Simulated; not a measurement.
All values below come from an electronic-structure code with PBE0-D3(BJ)/def2-SVP. All species are isolated molecules in the gas phase. One relaxed conformer stands for a flexible species; it need not be the lowest.  In the def2 sets, heavy atoms carry core potentials.

Reference species (SMILES): `F[C](F)([Sn]([N](C)C)([N](C)C)[N](C)C)F` (neutral, multiplicity 1).

```yaml
adiabatic ionisation energy (no zero-point term): 7.07 eV
HOMO–LUMO gap: 5.81 eV
hole reorganisation energy (four-point): 0.867 eV
HOMO: -5.88 eV
```

After one change: the adiabatic ionisation energy (no zero-point term) falls by 0.50 eV; the HOMO–LUMO gap falls by 0.63 eV; the hole reorganisation energy (four-point) increases by 0.259 eV; the HOMO increases by 0.33 eV.

Problem. What was changed between the two runs? The new species is one of these.
A) `C[N](C)[Sn]([N](C)C)([N](C)C)[C](C)(C)C`
B) `C=CC[CH2][Sn]([N](C)C)([N](C)C)[N](C)C`
C) `C=C[CH2][Sn]([N](C)C)([N](C)C)[N](C)C`
D) `C[N](C)[Sn]([CH2]c1ccccc1)([N](C)C)[N](C)C`

Solution. D, `C[N](C)[Sn]([CH2]c1ccccc1)([N](C)C)[N](C)C`
